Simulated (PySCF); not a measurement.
# Calculated NMR parameters of CN(C)c1cccnc1

```yaml
Formula: C7H10N2
SMILES: CN(C)c1cccnc1
Point_group_of_the_computed_structure: C1
Degrees_of_unsaturation: 4
Carbon_signals: 6
Proton_signals: 5
```

Molfile (atoms numbered from 1):
```
C7H10N2
     RDKit          3D

 19 19  0  0  0  0  0  0  0  0999 V2000
   -1.8354   -1.2867    0.3268 C   0  0  0  0  0  0  0  0  0  0  0  0
   -1.1785   -0.0983   -0.1445 N   0  0  0  0  0  0  0  0  0  0  0  0
   -1.9442    0.9246   -0.8067 C   0  0  0  0  0  0  0  0  0  0  0  0
    0.1944   -0.0418   -0.1615 C   0  0  0  0  0  0  0  0  0  0  0  0
    0.9969   -1.0811    0.3508 C   0  0  0  0  0  0  0  0  0  0  0  0
    2.3797   -0.9535    0.3194 C   0  0  0  0  0  0  0  0  0  0  0  0
    2.9491    0.1951   -0.2259 C   0  0  0  0  0  0  0  0  0  0  0  0
    2.2077    1.1795   -0.7266 N   0  0  0  0  0  0  0  0  0  0  0  0
    0.8885    1.0696   -0.7010 C   0  0  0  0  0  0  0  0  0  0  0  0
   -2.9197   -1.1205    0.3425 H   0  0  0  0  0  0  0  0  0  0  0  0
   -1.6355   -2.1720   -0.3082 H   0  0  0  0  0  0  0  0  0  0  0  0
   -1.5271   -1.5385    1.3559 H   0  0  0  0  0  0  0  0  0  0  0  0
   -3.0133    0.7136   -0.6818 H   0  0  0  0  0  0  0  0  0  0  0  0
   -1.7513    1.9228   -0.3773 H   0  0  0  0  0  0  0  0  0  0  0  0
   -1.7333    0.9817   -1.8914 H   0  0  0  0  0  0  0  0  0  0  0  0
    0.5474   -1.9820    0.7688 H   0  0  0  0  0  0  0  0  0  0  0  0
    3.0134   -1.7504    0.7154 H   0  0  0  0  0  0  0  0  0  0  0  0
    4.0364    0.3219   -0.2636 H   0  0  0  0  0  0  0  0  0  0  0  0
    0.3320    1.9073   -1.1312 H   0  0  0  0  0  0  0  0  0  0  0  0
  1  2  1  0
  2  3  1  0
  2  4  1  0
  4  5  1  0
  5  6  2  0
  6  7  1  0
  7  8  2  0
  8  9  1  0
  9  4  2  0
  1 10  1  0
  1 11  1  0
  1 12  1  0
  3 13  1  0
  3 14  1  0
  3 15  1  0
  5 16  1  0
  6 17  1  0
  7 18  1  0
  9 19  1  0
M  END
```

[PySCF 2.14: PBE0-D3(BJ)/def2-SVP geometry; GIAO wB97X-D/pcSseg-1 shieldings; non-relativistic Hamiltonian; one conformer; equivalent nuclei averaged; isolated molecule]

References, each an isolated molecule treated in the same way: ¹H (σref 31.38) and ¹³C (σref 184.54) vs TMS; ¹⁵N (σref 263.98) vs NH3.

| carbon | δC, type | δH (multiplicity) | HMBC from (2–3 bonds) | span of the C tensor (ppm) |
| --- | --- | --- | --- | --- |
| C1/C3 | 40.9, CH3 | 2.90 (s) | H10/H11/H12/H13/H14/H15 | 61 |
| C4 | 148.4, C | – | H19, H17, H16, H10/H11/H12/H13/H14/H15 | 200 |
| C5 | 120.6, CH | 6.67 (d) | H18, H19, H17 | 209 |
| C6 | 129.7, CH | 7.10 (m) | H18, H16 | 236 |
| C7 | 143.8, CH | 8.19 (d) | H19, H17, H16 | 214 |
| C9 | 138.0, CH | 8.05 (s) | H18, H16 | 187 |

Other nuclei:
```json
{"atoms": "N8", "nucleus": "¹⁵N", "environment": "pyridine-type ring nitrogen", "δ (ppm)": "366.9", "σ (ppm)": "-102.9"}
{"atoms": "N2", "nucleus": "¹⁵N", "environment": "aniline-type nitrogen", "δ (ppm)": "54.1", "σ (ppm)": "209.9"}
```

Carbon types of the structure: 1 × C, 4 × CH, 2 × CH3, which accounts for all hydrogens. δC 148.4: aromatic carbon bearing nitrogen; the electronegative substituent deshields the carbon that carries it. δC 143.8, 138.0: aromatic CH next to a ring nitrogen. δC 129.7, 120.6: aromatic CH. δH 8.19, 8.05: hydrogen on an aromatic CH next to a ring nitrogen; ring current plus the neighbouring ring nitrogen. δH 2.90: hydrogen on a methyl carbon bonded to N; its carbon carries N, an electronegative neighbour.

Shifts are as computed. Against solution values, carbons near 30 ppm lie about +1 ppm off and those near 130 ppm about +6 ppm. Of 1211 compounds with measured shifts, 218 miss one by over three times the rms of a fit or turn the order of signals round; such compounds aren't used in these exercises. Experimental scales use liquid or dissolved standards, which lie at an offset from isolated NH3 (liquid NH3: subtract about 20 ppm). Unscaled 15N shifts of sp2 nitrogen come out 20 to 40 ppm too high even then. No couplings were computed; multiplicities are counted from neighbouring protons, with m where these are inequivalent, close in shift, in a saturated or five-membered ring or joined by F or P, and br s for small geminal =CH2 splittings.

The wB97X-D/pcSseg-1 NMR shielding run behind this (19 atoms in its input) needed 40 s of wall time on one thread (processor not recorded).
